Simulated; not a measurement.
Values are calculated unless marked as measured or tabulated.
Isoelectronic series with 14 electrons, each ion in its NIST ground configuration. Level of theory: scalar-relativistic Kohn-Sham, r2SCAN, spin-unpolarised, spherical densities, finite nucleus; meta-GGA in the generalised Kohn-Sham scheme; Fermi nuclear charge, rms radius of each element as measured or else 0.836 A^(1/3) + 0.57 fm (a radial shooting solver on a logarithmic mesh with Libxc functionals). Total energies (hartree) and mean radii <r> (bohr):

| ion | configuration | E (hartree) | 3p | 3s |
|---|---|---|---|---|
| Si | [Ne] 3s2 3p2 | -289.94208 | 2.775 | 2.190 |
| Ti8+ | [Ne] 3s2 3p2 | -830.85249 | 0.9174 | 0.9007 |
| Zn16+ | [Ne] 3s2 3p2 | -1665.23731 | 0.5699 | 0.5777 |
| Sr24+ | [Ne] 3s2 3p2 | -2800.89221 | 0.4139 | 0.4247 |
| Pd32+ | [Ne] 3s2 3p2 | -4249.23070 | 0.3244 | 0.3344 |
| Xe40+ | [Ne] 3s2 3p2 | -6025.60789 | 0.2661 | 0.2743 |
| Sm48+ | [Ne] 3s2 3p2 | -8150.1554 | 0.2250 | 0.2312 |
| Yb56+ | [Ne] 3s2 3p2 | -10649.1321 | 0.1942 | 0.1986 |
| Pt64+ | [Ne] 3s2 3p2 | -13556.9772 | 0.1704 | 0.1728 |
| Rn72+ | [Ne] 3s2 3p2 | -16918.9008 | 0.1513 | 0.1517 |

Cost: 10 timed runs behind this needed 0.07 to 0.09 s of wall time each (median 0.07 s), on one thread (processor not recorded).
